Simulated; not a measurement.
Reactions of `[BH2][Al]1[CH2][NH]1`.

Gas-phase electronic energies from the program, PBE0-D4/def2-TZVP geometries. CCSD(T)/CBS is the MP2 limit (def2-TZVPP, def2-QZVPP) plus CCSD(T) − MP2 in def2-TZVPP, frozen cores. This one scheme is used for every species. DFT in def2-TZVPP. For As, Ge outer-core shells are correlated without core-valence functions, which leaves a few kJ/mol of doubt a bond. Scalar relativity is left out up to krypton. Each species was taken in one conformer, which may not be the lowest.

```
                                                                        reaction  PBE-D4 (eV)  ωB97M-V (eV)  B2PLYP (eV)
           `[BH2][Al]1[CH2][NH]1` + `OC[AsH2]` → `B[AsH]CO` + `[CH2]1[NH][AlH]1`        -0.40         -0.50        -0.47
                `[BH2][Al]1[CH2][NH]1` + `CBCF` → `BC(F)BC` + `[CH2]1[NH][AlH]1`        -0.37         -0.48        -0.40
`[BH2][Al]1[CH2][NH]1` + `O[SiH2][GeH3]` → `BO[SiH2][GeH3]` + `[CH2]1[NH][AlH]1`        -1.55         -1.74        -1.71
                  `[BH2][Al]1[CH2][NH]1` + `N=CF` → `BN=CF` + `[CH2]1[NH][AlH]1`        -1.43         -1.45        -1.46
  `[BH2][Al]1[CH2][NH]1` + `C=C([SiH3])S` → `BSC(=C)[SiH3]` + `[CH2]1[NH][AlH]1`        -1.30         -1.37        -1.33
      `[BH2][Al]1[CH2][NH]1` + `N[SiH]1CN1` → `BN[SiH]1CN1` + `[CH2]1[NH][AlH]1`        -1.57         -1.70        -1.68
```

Question: Give the CCSD(T)/CBS values in the same order. (Best estimate.)

Answer: The calculation gave: -0.50, -0.40, -1.67, -1.35, -1.34, -1.64 eV.

Largest T1 diagnostic: 0.016, for `[BH2][Al]1[CH2][NH]1`.

Wall times of runs on species here (5 to 12 atoms): PBE-D4/def2-TZVPP single point (14 runs), 0.8 to 4.6 s each on 2 to 4 threads; wB97M-V/def2-TZVPP single point (14 runs), 2.8 to 21 s each on 2 to 4 threads; PBE0-D4/def2-TZVP relaxation (14 runs), 7 to 74 s each on 2 to 4 threads; CCSD(T)/def2-QZVPP single point, 5.7 min on 2 threads. They ran on various Arm Neoverse and Intel Xeon processors (where recorded). Some hosts were shared with other jobs. The program was a development build.
